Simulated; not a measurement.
Results of a calculation; reference values are marked as such.
Species: N3+. Configuration: [He] 2s1 2p1 (not the ground configuration).

Level of theory: non-relativistic Kohn-Sham, PBEsol, spin-polarised, spherical densities, point nucleus; open shells are filled with parallel spins first (a radial shooting solver on a logarithmic mesh with Libxc functionals).

Energy parts (hartree):
| part | energy |
|---|---|
| total | -50.65922 |
| kinetic | 50.57133 |
| electron-nucleus | -110.78280 |
| Hartree | 14.64210 |
| exchange-correlation | -5.08985 |

Orbitals (lengths in bohr, moments of r in powers of bohr; r(max) is where P^2 peaks; r(90%) holds 90 % of the orbital's charge):
[
 {"orbital": "1s up", "occ.": "1", "eigenvalue (hartree)": "-16.45107", "r(max)": "0.1486", "<1/r>": "6.629", "r(90%)": "0.412"},
 {"orbital": "1s down", "occ.": "1", "eigenvalue (hartree)": "-16.37250", "r(max)": "0.1486", "<1/r>": "6.639", "r(90%)": "0.410"},
 {"orbital": "2s up", "occ.": "1", "eigenvalue (hartree)": "-2.55229", "r(max)": "0.9227", "<1/r>": "1.321", "r(90%)": "1.70"},
 {"orbital": "2p up", "occ.": "1", "eigenvalue (hartree)": "-2.14516", "r(max)": "0.8096", "<1/r>": "1.236", "r(90%)": "1.67"}
]

The highest occupied level is 2p up at -58.373 eV. Spin moment in Bohr magnetons: 2.

Cost: the run behind this took 0.06 s on one thread (processor not recorded).
